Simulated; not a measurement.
CHO2 (SMILES O=C=[OH+]), charge +1, singlet, geometry from GFN2-xTB; PBE0/def2-SV(P).

This input is right and runs as meant.

The program was given this input:
Input:
```yaml
crystal:
  periodic: [false, false, false]
  atoms:
    - {symbol: O, position_ang: [1.21306943, -0.14410509, -0.06170642]}
    - {symbol: C, position_ang: [0.10887143, -0.00061822, -0.02177577]}
    - {symbol: O, position_ang: [-1.06740096, 0.07785148, 0.11883730]}
    - {symbol: H, position_ang: [-1.81857638, 0.53373819, -0.32639241]}
basis:
  gaussian:
    orbitals: def2-SV_P_.json
hamiltonian:
  xc: pbe0
total_charge: 1
```
The basis file holds def2-SV(P) in the JSON format of the Basis Set Exchange.

It converges to -188.44425 Eh.

Edit:
```diff
 total_charge: 1
+kpoints:
+  mp_grid: {grid: [1, 1, 1]}
```

Problem. What does the program do after this edit?

Solution. A plane-wave key was typed in a Gaussian-basis run. The program stops before any SCF cycle: `Error: invalid value for 'basis.gaussian': such a run doesn't read kpoints; remove what it names`.

Edit:
Input:
```diff
 hamiltonian:
-  xc: pbe0
+  xc: pb0e
 total_charge: 1
```

Problem. What happens when this is run?

Solution. The functional is misspelt as pb0e. The program stops before any SCF cycle: `Error: YAML parse error: error: line 12 column 7: hamiltonian.xc: unknown variant 'pb0e', expected one of 'lda', 'lda-pw', 'pw92', 'pbe', 'pbesol', 'rpbe', 'revpbe', 'blyp', 'pbe0', 'revpbe0', 'b3lyp', 'b3lyp5', 'hse06', 'wpbeh', 'hiss', 'lc_wpbe', 'cam_b3lyp'`.

Edit:
Input:
```diff
   atoms:
-    - {symbol: O, position_ang: [1.21306943, -0.14410509, -0.06170642]}
-    - {symbol: C, position_ang: [0.10887143, -0.00061822, -0.02177577]}
-    - {symbol: O, position_ang: [-1.06740096, 0.07785148, 0.11883730]}
-    - {symbol: H, position_ang: [-1.81857638, 0.53373819, -0.32639241]}
+    - {symbol: O, position_ang: [2.29236899, -0.27231915, -0.11660823]}
+    - {symbol: C, position_ang: [0.20573719, -0.00116827, -0.04115024]}
+    - {symbol: O, position_ang: [-2.01709548, 0.14711798, 0.22456995]}
+    - {symbol: H, position_ang: [-3.43661129, 1.00861900, -0.61679226]}
 basis:
```

Problem. What happens when this is run?

Solution. Coordinates in bohr were typed under position_ang. The run ends without an error, but with the wrong result: -187.67949 Eh against -188.44425 Eh for the correct input (479.9 kcal/mol).

Edit:
Input:
```diff
   gaussian:
-    orbitals: def2-SV_P_.json
+  orbitals: def2-SV_P_.json
 hamiltonian:
```

Problem. Predict the outcome of the edited job.

Solution. The block under gaussian lost its indent. The program stops before any SCF cycle: `Error: YAML parse error: error: line 9 column 11: 'gaussian:' is empty; name the basis at 'orbitals', or remove the key`.
